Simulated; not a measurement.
Valence configurations of Th+ (all share [Rn]). All-electron calculation, scalar-relativistic Kohn-Sham, PBE, spin-unpolarised, spherical densities, finite nucleus; Fermi nuclear charge, rms radius 5.7848 fm. Program: a radial shooting solver on a logarithmic mesh with Libxc functionals. Energies are relative to 6d1 7s2; eigenvalues in eV.

| valence | E (eV) | e(5f) | e(6d) | e(7p) | e(7s) |
|---|---|---|---|---|---|
| 6d1 7s2 | 0.000 | - | -9.529 | - | -10.084 |
| 7s2 7p1 | 4.027 | - | - | -6.918 | -11.419 |
| 5f0.5 6d0.5 7s2 | -0.595 | -9.660 | -9.006 | - | -9.812 |
| 5f0.5 6d1 7s1.5 | -0.167 | -9.002 | -8.583 | - | -9.498 |
| 5f1 7s1 7p1 | 3.208 | -9.468 | - | -6.279 | -10.241 |
| 6d1 7s1 7p1 | 4.226 | - | -10.467 | -6.525 | -10.796 |
| 6d2 7s1 | 0.671 | - | -8.656 | - | -9.447 |
| 6d1.5 7s1.5 | 0.306 | - | -9.089 | - | -9.764 |
| 5f1 6d2 | 1.723 | -5.926 | -6.949 | - | - |
| 5f1 6d1 7s1 | 0.412 | -7.036 | -7.695 | - | -8.920 |

NIST lists [Rn] 6d1 7s2 as the ground configuration; this level of theory puts 5f0.5 6d0.5 7s2 lower, by 0.595 eV. The energies are those of spherical spin-averaged densities, not of single terms.

Cost: 10 timed runs behind this took 0.22 to 0.25 s of wall time each (median 0.24 s), on one thread (processor not recorded).
